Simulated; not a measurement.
One geometry of ZrCp2(CN)2 (C₁₂H₁₀N₂Zr), several levels of theory.

```yaml
crystal:
  periodic: [false, false, false]
  atoms:
    - {symbol: Zr, position_ang: [0.407073, 0.000531, 0.002246]}
    - {symbol: C, position_ang: [-1.547907, 0.178703, 1.553873]}
    - {symbol: C, position_ang: [-0.631494, 1.194361, 1.952038]}
    - {symbol: C, position_ang: [0.541849, 0.555411, 2.460923]}
    - {symbol: C, position_ang: [0.350126, -0.852762, 2.376698]}
    - {symbol: C, position_ang: [-0.936591, -1.088622, 1.800697]}
    - {symbol: H, position_ang: [-2.551165, 0.341440, 1.141637]}
    - {symbol: H, position_ang: [-0.786764, 2.277773, 1.874921]}
    - {symbol: H, position_ang: [1.437682, 1.065643, 2.833893]}
    - {symbol: H, position_ang: [1.067563, -1.622089, 2.682961]}
    - {symbol: H, position_ang: [-1.378321, -2.073268, 1.601263]}
    - {symbol: C, position_ang: [-1.390003, -0.628288, -1.598465]}
    - {symbol: C, position_ang: [-0.197660, -1.183684, -2.144755]}
    - {symbol: C, position_ang: [0.661946, -0.104946, -2.512277]}
    - {symbol: C, position_ang: [-0.010087, 1.118959, -2.223945]}
    - {symbol: C, position_ang: [-1.272667, 0.799775, -1.642775]}
    - {symbol: H, position_ang: [-2.256068, -1.195429, -1.235383]}
    - {symbol: H, position_ang: [0.034849, -2.250074, -2.245061]}
    - {symbol: H, position_ang: [1.672945, -0.202533, -2.927108]}
    - {symbol: H, position_ang: [0.385823, 2.125555, -2.398339]}
    - {symbol: H, position_ang: [-2.032440, 1.523103, -1.321379]}
    - {symbol: C, position_ang: [1.738922, 1.805126, 0.011051]}
    - {symbol: N, position_ang: [2.464834, 2.735510, 0.027646]}
    - {symbol: C, position_ang: [1.748457, -1.796889, -0.022161]}
    - {symbol: N, position_ang: [2.479108, -2.723296, -0.048208]}
basis:
  gaussian: {orbitals: def2-TZVP, fitting: {mean_field: def2-universal-jkfit}, initial_orbitals: start.molden}
hamiltonian: {xc: pbe0, dispersion: d4}
scf: {omitted_lower_state_checks: [starts]}
output: {forces: true, orbitals: {seedname: orbitals}}
```

The file start.molden holds the orbitals of an earlier run on this structure, at another level or in another basis.

```sh
$ dft run in.yaml --threads 2 --pin off --events-out ev --progress --plain --max-ram 32768MiB --backend cuda --devices 0, --max-vram 18GiB
```

Shortened log:

```
Functional definition: PBE0
  name "PBE0"
  cite "Adamo & Barone, J. Chem. Phys. 110, 6158 (1999) doi:10.1063/1.478522"
  cite "Perdew, Burke & Ernzerhof, Phys. Rev. Lett. 77, 3865 (1996) doi:10.1103/PhysRevLett.77.3865"
  parent pbe
  parameter a = 0.25
  parameter kappa = 0.804
  parameter beta = 0.06672455060314922
  exchange = (1 - a)*pbe_x(kappa = kappa, mu = beta*pi^2/3) + a*exact_x
  correlation = pbe_c(beta = beta)
these checks for a lower state are left out or cut short: starts
1489 factors; integrals over basis functions are off by at most 9.1e-1 eV
mean field evaluation 1: about -16847.9776 eV, gradient 1.9e2 eV
mean field evaluation 2: about -16855.7680 eV, gradient 6.8e0 eV
mean field evaluation 4: about -16855.8674 eV, gradient 1.6e-1 eV
mean field evaluation 8: about -16855.8676 eV, gradient 1.9e-5 eV
mean field -16855.86757755 eV, -619.4417081574 hartree, gradient 1.9e-5 eV, S^2 0.000000; 0 other end points of the search recorded, 0 dependent functions left out
the calculation of the forces begins
reference -16855.86762924 eV, -619.4417100572 hartree; 54, 54 occupied and 480, 480 virtual orbitals, 1489 factors
Total energy: -16856.64538119 eV, -619.4702919142 hartree
Atom 0 at     0.407073     0.000531     0.002246 Å, force    -0.228412    -0.002109    -0.013099 eV/Å
Atom 1 at    -1.547907     0.178703     1.553873 Å, force     0.226741    -0.012169     0.095447 eV/Å
Atom 2 at    -0.631494     1.194361     1.952038 Å, force     0.023544    -0.238797    -0.034494 eV/Å
Atom 3 at     0.541849     0.555411     2.460923 Å, force    -0.167641    -0.169639    -0.094771 eV/Å
Atom 4 at     0.350126    -0.852762     2.376698 Å, force    -0.133262     0.219958    -0.074934 eV/Å
Atom 5 at    -0.936591    -1.088622     1.800697 Å, force     0.096968     0.200289     0.012143 eV/Å
Atom 6 at    -2.551165     0.341440     1.141637 Å, force     0.560464    -0.090786     0.207273 eV/Å
Atom 7 at    -0.786764     2.277773     1.874921 Å, force     0.093397    -0.590661     0.025839 eV/Å
Atom 8 at     1.437682     1.065643     2.833893 Å, force    -0.483904    -0.266605    -0.226234 eV/Å
Atom 9 at     1.067563    -1.622089     2.682961 Å, force    -0.382396     0.410964    -0.200908 eV/Å
Atom 10 at    -1.378321    -2.073268     1.601263 Å, force     0.241682     0.538834     0.094728 eV/Å
Atom 11 at    -1.390003    -0.628288    -1.598465 Å, force     0.202100     0.076959    -0.087250 eV/Å
Atom 12 at    -0.197660    -1.183684    -2.144755 Å, force    -0.061289     0.245640     0.059763 eV/Å
Atom 13 at     0.661946    -0.104946    -2.512277 Å, force    -0.199445     0.040568     0.129146 eV/Å
Atom 14 at    -0.010087     1.118959    -2.223945 Å, force    -0.085149    -0.247067     0.059608 eV/Å
Atom 15 at    -1.272667     0.799775    -1.642775 Å, force     0.175808    -0.113729    -0.073115 eV/Å
Atom 16 at    -2.256068    -1.195429    -1.235383 Å, force     0.478962     0.316268    -0.181698 eV/Å
Atom 17 at     0.034849    -2.250074    -2.245061 Å, force    -0.112313     0.582783     0.083443 eV/Å
Atom 18 at     1.672945    -0.202533    -2.927108 Å, force    -0.546941     0.048851     0.234557 eV/Å
Atom 19 at     0.385823     2.125555    -2.398339 Å, force    -0.202909    -0.548022     0.128106 eV/Å
Atom 20 at    -2.032440     1.523103    -1.321379 Å, force     0.417326    -0.401982    -0.159326 eV/Å
Atom 21 at     1.738922     1.805126     0.011051 Å, force     1.552385     1.956452     0.038838 eV/Å
Atom 22 at     2.464834     2.735510     0.027646 Å, force    -1.511554    -1.900725    -0.034233 eV/Å
Atom 23 at     1.748457    -1.796889    -0.022161 Å, force     1.564485    -1.946210    -0.042740 eV/Å
Atom 24 at     2.479108    -2.723296    -0.048208 Å, force    -1.518644     1.890935     0.053913 eV/Å
Dipole moment:    -1.565672    -0.003115     0.002494 e Å
Checks for a lower state left out: starts
```

It took 7.5 s on 2 threads of AMD EPYC 7R13 on a shared host and a share (18 GiB) of an NVIDIA H100 80GB HBM3, peak host memory 1.1 GiB.

First input, but with `hamiltonian: {xc: {name: r2SCAN0}, dispersion: d4}`, `output: {orbitals: {seedname: orbitals}}` (abridged; 8 s):

```
Functional definition: r2SCAN0
mean field -16863.66488926 eV, -619.7282540779 hartree, gradient 2.0e-5 eV, S^2 0.000000
Total energy: -16863.96780919 eV, -619.7393861798 hartree
Checks for a lower state left out: starts
```

The first input with `gaussian: {orbitals: def2-SVP, initial_orbitals: start.molden}`, `correlation: {method: ccsd_t}`, `output: {orbitals: {seedname: orbitals}}` and without the key `hamiltonian` (abridged; 25 s):

```
Functional definition: HF
mean field -16743.12334622 eV, -615.2984340769 hartree, gradient 2.2e-6 eV, S^2 0.000000
14 core orbitals not correlated: weight in the atoms' cores, before any rotation towards them, 1.000 or more for the frozen orbitals, at most 0.000 for the correlated occupied ones
second order -59.63124667 eV of doubles, -0.00000000 eV of singles
cycle   1  -58.02184136 eV  change     1.6e0 eV  update   2.3e-1
cycle   2  -59.86146855 eV  change    -1.8e0 eV  update   8.9e-2
cycle   3  -60.38546400 eV  change   -5.2e-1 eV  update   3.8e-2
cycle   4  -60.43024299 eV  change   -4.5e-2 eV  update   1.3e-2
cycle   5  -60.43522530 eV  change   -5.0e-3 eV  update   4.4e-3
cycle   6  -60.43846123 eV  change   -3.2e-3 eV  update   1.4e-3
cycle   7  -60.43814940 eV  change    3.1e-4 eV  update   6.3e-4
cycle   8  -60.43771792 eV  change    4.3e-4 eV  update   2.4e-4
cycle   9  -60.43788861 eV  change   -1.7e-4 eV  update   1.2e-4
cycle  10  -60.43786800 eV  change    2.1e-5 eV  update   4.9e-5
perturbative correction -3.00154678 eV, -0.1103048098 hartree
Total energy: -16806.56276100 eV, -617.6297895694 hartree
Checks for a lower state left out: starts
```

As the first input, with `gaussian: {orbitals: def2-SVP, initial_orbitals: start.molden}`, `hamiltonian: {xc: pbe, dispersion: d4}`, `output: {orbitals: {seedname: orbitals}}` (abridged; 6 s):

```
Functional definition: PBE
mean field -16838.32833814 eV, -618.7971529979 hartree, gradient 1.3e-5 eV, S^2 0.000000
Total energy: -16839.21862755 eV, -618.8298705300 hartree
Checks for a lower state left out: starts
```

As the first input, with `gaussian: {orbitals: def2-TZVP, initial_orbitals: start.molden}`, `correlation: {method: mp2}`, `output: {orbitals: {seedname: orbitals}}` and without the key `hamiltonian` (abridged; 6.5 s):

```
Functional definition: HF
mean field -16760.71293105 eV, -615.9448393969 hartree, gradient 4.5e-6 eV, S^2 0.000000
14 core orbitals not correlated: weight in the atoms' cores, before any rotation towards them, 1.000 or more for the frozen orbitals, at most 0.000 for the correlated occupied ones
second order -71.36467397 eV of doubles, -0.00000000 eV of singles
Total energy: -16832.07760502 eV, -618.5674427924 hartree
Checks for a lower state left out: starts
```

Geometry: PBE-D4/def2-SVP.

In the def2 sets Zr takes a core potential; there is no spin–orbit coupling. Correlated methods freeze 14 core orbitals; core or outer-core shells of Zr are correlated, in sets that lack core-valence functions. Single mean-field runs in def2-TZVP are fitted with def2-universal-jkfit.
